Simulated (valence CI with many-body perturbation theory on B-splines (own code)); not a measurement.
**Energy levels of Cf⁶⁶⁺**

Calculated by valence CI with perturbative core correlation (CI+MBPT): four valence electrons over a frozen Dirac-Fock core [Ar] 3d10, radial functions for each j: 11 s, 11 p, 9 d, 7 f, 5 g, 2 h, 1 i, with the one-electron correlation potential Σ1, the two-electron term Σ2, the three-electron term Σ3, Breit, model QED; selected CI, second order for the rest (own B-spline code, finite nucleus).

No measured spectrum was set against this ion. As an estimate, large intervals hold to a few tenths of a per cent, small ones and those within an open d or f shell to about a per cent.

Levels 46 to 71 of 71, with energies above the lowest level, (4s^2 4p1/2^2) J=0. "Leading %" is the weight of the configuration and term that name the level; weights of strongly mixed levels are sums over their largest components and can fall short. In the jj column 3d3/2^4 stands for four electrons in 3d with j = 3/2. Lifetimes count E1, E2, E3, M1 and M2 decay at the calculated energies, and are blank where another channel may lead or the interval is too uncertain; long ones can be off by a factor of two.

```csv
No.,Configuration,Term,J,E (× 10³ cm⁻¹),Leading %,g,Leading jj,Lifetime
46,4s 4p2 4d,3D,3,10469,28,1.169,4s 4p1/2 4p3/2 4d3/2 (98 %),106 fs
47,4s 4p2 4d,3P,1,10477,21,1.295,4s 4p1/2 4p3/2 4d3/2 (98 %),104 fs
48,4s 4p2 4d,3D,2,10492,30,1.356,4s 4p1/2 4p3/2 4d3/2 (95 %),84.4 fs
49,4s 4p2 4d,3D,1,10505,39,1.162,4s 4p1/2 4p3/2 4d3/2 (98 %),109 fs
50,4s 4p2 4d,3G,3,10507,33,1.037,4s 4p1/2 4p3/2 4d3/2 (98 %),113 fs
51,4s 4p2 4d,3D,1,10660,40,0.990,4s 4p1/2 4p3/2 4d3/2 (97 %),55.6 fs
52,4s 4p2 4d,3F,2,10685,32,0.993,4s 4p1/2 4p3/2 4d3/2 (90 %),55.6 fs
53,4s 4p2 4d,3P,0,10695,70,,4s 4p1/2 4p3/2 4d3/2 (84 %),62.5 fs
54,4s 4p2 4d,5D,4,10888,46,1.383,4s 4p1/2 4p3/2 4d5/2 (99 %),25.4 ps
55,4s 4p2 4d,3G,5,11014,63,1.263,4s 4p1/2 4p3/2 4d5/2 (99 %),27.4 ps
56,4s 4p2 4d,3P,2,11021,36,1.372,4s 4p1/2 4p3/2 4d5/2 (98 %),562 fs
57,4s 4p2 4d,3F,3,11086,41,1.278,4s 4p1/2 4p3/2 4d5/2 (97 %),623 fs
58,4s 4p2 4d,3D,3,11138,62,1.299,4s 4p1/2 4p3/2 4d5/2 (98 %),437 fs
59,4s 4p2 4d,3P,1,11149,35,1.159,4s 4p1/2 4p3/2 4d5/2 (96 %),678 fs
60,4s 4p2 4d,1G,4,11168,40,1.158,4s 4p1/2 4p3/2 4d5/2 (95 %),646 fs
61,4s 4p2 4d,1D,2,11171,23,1.053,4s 4p1/2 4p3/2 4d5/2 (80 %),221 fs
62,4s2 4d2,3F,2,11217,55,0.838,4s^2 4d3/2^2 (73 %),50.1 fs
63,4s 4p2 4d,3D,3,11222,41,1.235,4s 4p1/2 4p3/2 4d5/2 (97 %),138 fs
64,4s 4p2 4d,3F,4,11243,56,1.171,4s 4p1/2 4p3/2 4d5/2 (94 %),206 fs
65,4s 4p2 4d,3D,1,11257,39,0.922,4s 4p1/2 4p3/2 4d5/2 (96 %),286 fs
66,4s2 4d2,3P,0,11315,44,,4s^2 4d3/2^2 (74 %),58.5 fs
67,4s 4p2 4d,3S,1,11328,29,1.334,4s 4p1/2 4p3/2 4d5/2 (97 %),262 fs
68,4s 4p2 4d,1S,0,11338,40,,4s 4p1/2 4p3/2 4d5/2 (74 %),128 fs
69,4s 4p2 4d,3D,2,11344,40,1.161,4s 4p1/2 4p3/2 4d5/2 (95 %),163 fs
70,4s 4p2 4d,1F,3,11358,45,1.063,4s 4p1/2 4p3/2 4d5/2 (95 %),153 fs
71,4s 4p2 4d,3P,2,11380,42,1.179,4s 4p1/2 4p3/2 4d5/2 (95 %),123 fs
```

Timing: the run behind this needed 3.1 min (wall time) on one thread of Arm Neoverse V2. The host was shared with other jobs.
